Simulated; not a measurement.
`CN[SiH2]F` + H• → `C[N][SiH2]F`• + H₂ at 298.15 K and 1 bar (hydrogen abstraction from the N–H bond).

Isolated molecules relaxed with PBE0-D4/def2-TZVP; ΔE leaves out vibrations. CCSD(T)/CBS is the MP2 limit (def2-TZVPP, def2-QZVPP) plus CCSD(T) − MP2 in def2-TZVPP, frozen cores. This one scheme is used for every species, atoms too. No spin–orbit coupling; open shells (•) take unrestricted orbitals. Each species was taken in one conformer, which may not be the lowest.

```json
{"species": "`CN[SiH2]F`", "CCSD(T)/CBS energy (Eh)": "-485.32263", "H − E (kJ/mol)": "214.9", "S (J/(mol·K))": "317.2"}
{"species": "H•", "CCSD(T)/CBS energy (Eh)": "-0.50000", "H − E (kJ/mol)": "6.2", "S (J/(mol·K))": "114.7"}
{"species": "`C[N][SiH2]F`•", "CCSD(T)/CBS energy (Eh)": "-484.63769", "H − E (kJ/mol)": "176.6", "S (J/(mol·K))": "333.8"}
{"species": "H₂", "CCSD(T)/CBS energy (Eh)": "-1.17544", "H − E (kJ/mol)": "35.1", "S (J/(mol·K))": "130.4"}
```

H − E and S are ideal-gas, rigid-rotor, harmonic terms from PBE0-D4/def2-TZVP, for one conformer and one mirror image of each species, with the whole ground term of open shells counted as degenerate. For small species the MP2-based limit differs from directly extrapolated CCSD(T) by up to some mEh (0.8 for H₂); such offsets cancel only in part. 1 Eh = 2625.50 kJ/mol, R = 8.31446 J/(mol·K).

By hand: ΔE, ΔH, ΔS and ΔG.

ΔE = (-484.63769) + (-1.17544) − (-485.32263) − (-0.50000) = 0.00950 Eh = 24.9 kJ/mol. Δ(H − E) = 176.6 + 35.1 − 214.9 − 6.2 = -9.4, so ΔH = 15.5 kJ/mol. ΔS = 333.8 + 130.4 − 317.2 − 114.7 = 32.3 J/(mol·K). ΔG = 15.5 − 298.15 × (32.3)/1000 = 5.9 kJ/mol.

By hand: the equilibrium constant, and the temperature at which ΔG would vanish if ΔH and ΔS stayed fixed.

log₁₀ K = −ΔG/(RT ln 10) = -1.0. ΔG = 0 at ΔH/ΔS = 480 K.

TΔS isn't small against ΔH here. The sign of ΔG lies within the doubt. A doubt of 5 kJ/mol in ΔE shifts log₁₀ K by 0.9 here. Other conformers and mirror images would add mixing entropy, several J/(mol·K) or more a flexible species. Modes under 60 cm⁻¹, often nearly free rotors, make the harmonic entropy too high. These are equilibria of isolated gas molecules and say nothing of rates. Largest T1 diagnostic: 0.015 (customary marks: 0.02 for closed shells, 0.045 for open ones).

Wall times of runs on species here (2 to 10 atoms): CCSD(T)/def2-QZVPP single point, 0.15 s on 2 threads; PBE0-D4/def2-TZVPP single point (3 runs), 0.05 to 4 s each on 2 to 4 threads; CCSD(T)/def2-TZVPP single point (3 runs), 0.1 s to 2.9 min each on 2 to 4 threads, plus one NVIDIA H100 GPU for one of the runs; MP2/def2-QZVPP single point (2 runs), 19 to 23 s each on 2 to 4 threads; PBE0-D4/def2-TZVP relaxation (3 runs), 0.15 to 42 s each on 2 to 4 threads; PBE0-D4/def2-TZVP vibrational analysis (3 runs), 0.15 s to 3.2 min each on 2 to 4 threads. They ran on AMD EPYC 7R13 or Arm Neoverse V2 (where recorded). Some hosts and some GPUs were shared, so the times are rough. The program was a development build.
